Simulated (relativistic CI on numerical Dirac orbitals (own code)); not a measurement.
**At³³⁺: q coefficients and field-shift factors**

Method of calculation: Dirac-Coulomb-Breit CI, orbitals from a KLI potential per configuration, derivatives by finite differences, unscaled Slater integrals, QED left out (own radial code, finite nucleus).

Configuration list (outside the closed core [Kr] 4d10): 4f⁶, 4f⁵5s, 4f⁴5s². Levels of other configurations are missing.

With x = (α/α₀)² − 1 an excitation energy changes as ω = ω₀ + qx; K = 2q/ω₀ is the relative enhancement. Terms are leading LS components, so labels can repeat. The field-shift factor is F = δν/δ⟨r²⟩ for the transition from the lowest level.

Lowest level 4f⁶ ⁵D0.

```csv
Level,ω₀ (cm⁻¹),q (cm⁻¹),F (GHz/fm²)
4f⁶ ⁷F1,34765.2,60040,4.01
4f⁶ ⁷F2,59970.6,92280,6.28
4f⁶ ⁷F3,77157.6,106200,7.36
4f⁶ ⁵G6,88436.7,66590,5.3
4f⁶ ⁷F4,89451.3,112400,7.92
4f⁶ ⁷F0,94095.5,108800,7.76
4f⁶ ⁷F5,96505.8,109000,7.85
4f⁶ ⁷F6,119305.7,110100,8.28
4f⁶ ⁷F1,124962.3,127500,9.32
4f⁶ ³F2,130258.7,79350,6.63
4f⁶ ³G3,137780.4,87460,7.22
4f⁶ ⁵L7,144570.9,108600,8.61
4f⁶ ³I5,145963.3,107000,8.5
```

At this charge energies of transitions that change n are usually good to better than 1 %, and those within a shell (Δn = 0) to a few per cent. Terms inside the open d or f shell come out 10 to 20 % too wide with unscaled integrals.

Question: Which transition from the lowest level has the largest |K|?

Answer: 4f⁶ ⁷F1 at 34765.2 cm⁻¹, K = 3.45.
